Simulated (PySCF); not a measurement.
# Stationary points of [AtO2]+

Level of theory: PBE0/[At def2-TZVP with ECP60, O def2-TZVP], scalar-relativistic core potentials, density fitting, no spin–orbit coupling, PySCF.

Relaxations began from a few typed shapes. The search is not exhaustive: other isomers or separated fragments can lie lower, and high-lying points may rest on an excited occupation.

Question: Which is the lowest minimum found?
A. singlet C2v: At–O 1.845 Å (×2); O–At–O 105.6°
B. singlet D∞h: At–O 1.935 Å (×2); O–At–O 180.0°

Answer: A. The others lie at 253.7 (singlet D∞h, a saddle point) kJ/mol above it.

Counting electrons, astatine keeps 2 of its valence electrons outside its bonds, so the VSEPR class is AX2E1 and the expected shape is bent (C2v), as computed.

For the lowest minimum: no spin–orbit coupling is included, which matters more the heavier the element.

Of two timed runs behind this (inputs of 3 atoms), the shorter took 9.9 s of wall time and the longer 16 s, on 4 threads (processor not recorded).
